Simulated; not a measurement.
Reactions of CH6FGeNO (`N[CH2][GeH]([OH])[F]`).

Calculated with an electronic-structure code (gas phase, PBE0-D4/def2-TZVP geometries, no zero-point term in ΔE). CBS: MP2 limit from def2 TZ/QZ plus the TZ coupled-cluster correction, frozen cores. This one scheme is used for every species, atoms too. DFT in def2-TZVPP. Open shells (•) are unrestricted, without spin–orbit coupling. Spin–orbit coupling would lower the free atoms: a little for C, F, O; clearly for Ge. Bonds to Ge are less sure, by a few kJ/mol each and by 10 to 20 or more in all where they break to atoms, as the def2 sets lack core-valence functions. Scalar relativity is left out up to krypton. One conformer a species, not always the lowest.

```csv
reaction,ωB97X-V (kJ/mol),PBE0-D4 (kJ/mol),CCSD(T)/CBS(def2) (kJ/mol)
`N[CH2][GeH]([OH])[F]` → `N[C](O)(F)[GeH3]`,200,195,214
`N[CH2][GeH]([OH])[F]` + H₂ → `[OH][GeH2][F]` + CH₃NH₂,-32,-31,-27
`N[CH2][GeH]([OH])[F]` + CH₄ → `[CH3][GeH]([OH])[F]` + CH₃NH₂,-9,-9,-10
`N[CH2][GeH]([OH])[F]` + NH₃ → `[NH2][GeH]([OH])[F]` + CH₃NH₂,-39,-35,-36
`N[CH2][GeH]([OH])[F]` → `NCF` + `[OH][GeH]`,206,201,207
`N[CH2][GeH]([OH])[F]` → CH₃NH₂ + `[OH][Ge][F]`,22,21,18
`N[CH2][GeH]([OH])[F]` + H₂S → `N[CH2][GeH]([F])[SH]` + H₂O,-7,-18,-13
`N[CH2][GeH]([OH])[F]` + H₂ → `[CH3][GeH]([OH])[F]` + NH₃,-118,-119,-122
`N[CH2][GeH]([OH])[F]` → C• + F• + Ge• + 6 H• + N• + O•,3905,3863,3905
`N[CH2][GeH]([OH])[F]` → `N[CH](O)[GeH2][F]`,107,103,113
```

Largest T1 diagnostic: 0.016, for `[OH][GeH]`.

Wall times of runs on species here (2 to 11 atoms): PBE0-D4/def2-TZVPP single point (16 runs), 0.05 to 6 s each; PBE0-D4/def2-TZVP vibrational analysis (12 runs), 0.15 s to 2.5 min each. They ran on 2 to 4 threads of various AMD EPYC and Arm Neoverse processors (where recorded). Some hosts were shared, and the program was a development build.
